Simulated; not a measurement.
Consider the hydrogenolysis of a B–C bond: `CB(C)[SiH3]` + H₂ → `CB[SiH3]` + CH₄.

Calculated with an electronic-structure code (gas phase, PBE0-D4/def2-TZVP geometries, no zero-point term in ΔE). CBS: MP2 limit from def2 TZ/QZ plus the TZ coupled-cluster correction, frozen cores. This one scheme is used for every species. Functionals use def2-TZVPP.

`CB(C)[SiH3]`:

Z-matrix (Å, degrees):
```
C
B 1 1.561
H 1 1.092 2 115.9
H 1 1.103 2 104.3 3 115.7
H 1 1.094 2 114.1 3 -129.1
C 2 1.560 1 120.7 3 153.1
Si 2 2.032 1 118.6 3 -25.5
H 6 1.094 2 114.5 1 17.0
H 6 1.093 2 114.8 1 145.5
H 6 1.103 2 105.1 1 -99.5
H 7 1.491 2 114.5 1 -162.0
H 7 1.493 2 111.8 1 -38.9
H 7 1.495 2 108.5 1 78.3
```

H₂:

Z-matrix (Å, degrees):
```
H
H 1 0.746
```

`CB[SiH3]`:

Cartesian coordinates in Å:
```
C -0.130 1.387 -0.744
B 0.650 0.169 -0.188
Si -0.192 -1.354 0.833
H -0.348 1.083 -1.784
H 0.453 2.307 -0.828
H -1.097 1.591 -0.281
H 1.830 0.095 -0.406
H 0.215 -2.679 0.282
H -1.682 -1.307 0.876
H 0.302 -1.293 2.242
```

CH₄:

```xyz
5

C     0.000    0.000    0.000
H    -0.852    0.455   -0.505
H    -0.344   -0.527    0.889
H     0.708    0.776    0.289
H     0.488   -0.704   -0.674
```

CCSD(T)/CBS gives -17.1 kJ/mol.

Question: Another level gave -21.0 kJ/mol. Which?
A. MP2/def2-TZVPP
B. RPA@PBE/def2-TZVPP
C. CAM-B3LYP/def2-TZVPP
D. revPBE-D4/def2-TZVPP

Answer: B. RPA@PBE/def2-TZVPP -21.0, MP2/def2-TZVPP -14.5, revPBE-D4 -7.8, CAM-B3LYP -26.7 kJ/mol.

Largest T1 diagnostic among the species: 0.012.

In def2-TZVPP, CCSD(T) changes the Hartree–Fock value by +24.2 kJ/mol (the triples alone add +4.5 kJ/mol) and MP2 changes it by +28.9 kJ/mol. The D4 term adds +9.5 kJ/mol with B3LYP and +5.3 kJ/mol with PBE0; it sums over pairs of atoms, weighted by their polarisabilities, and B3LYP, whose exchange is more repulsive, gets the larger term. From BLYP to BHLYP (50 % exact exchange), in def2-TZVPP and without D4, ΔE moves by −4.0 kJ/mol.

B3LYP here is the variant with VWN-RPA as its local correlation; programs differ in this.

CCSD(T)/CBS has its own doubt, a few kJ/mol and more with outer-core shells, so smaller differences from it don't rank the levels.

Wall times of runs on species here (2 to 13 atoms): revPBE-D4/def2-TZVPP single point (4 runs), 0.1 to 2.3 s each; PBE-D4/def2-TZVPP single point (4 runs), 0.1 to 2.7 s each; PBE0-D4/def2-TZVPP single point (4 runs), 0.05 to 2.9 s each; PBE0-D4/def2-TZVP relaxation (4 runs), 0.15 to 44 s each; CCSD(T)/def2-TZVPP single point (4 runs), 0.1 to 86 s each; PBE0-D4/def2-TZVP vibrational analysis (4 runs), 0.15 s to 1.8 min each. They ran on 2 to 4 threads of Arm Neoverse V2 (where recorded). Some hosts were shared, and the program was a development build.
